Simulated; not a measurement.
All-electron atom: Lr90+ in [Ne] 3s2 3p1. Calculated with a radial shooting solver on a logarithmic mesh with Libxc functionals: Dirac Kohn-Sham, exchange-only PBE, spin-unpolarised, spherical densities, finite nucleus; open shells fill j = l - 1/2 first; Fermi nuclear charge, rms radius 5.95 fm (estimated from 0.836 A^(1/3) + 0.57 fm).

Spin-orbit splittings of the eigenvalues, e(l+1/2) - e(l-1/2), with zeta = 2 splitting/(2l+1) and mean radii in bohr:

| shell | occ. | splitting (eV) | zeta (eV) | <r> j=l-1/2 | <r> j=l+1/2 |
|---|---|---|---|---|---|
| 2p | 6 | 6997 | 4665 | 0.03690 | 0.04839 |
| 3p | 1 | 1940 | 1293 | 0.1068 | 0.1241 |
| 3d | 0 | 396.0 | 158.4 | 0.1048 | 0.1098 |

The run behind this took 0.05 s of wall time on one thread (processor not recorded).
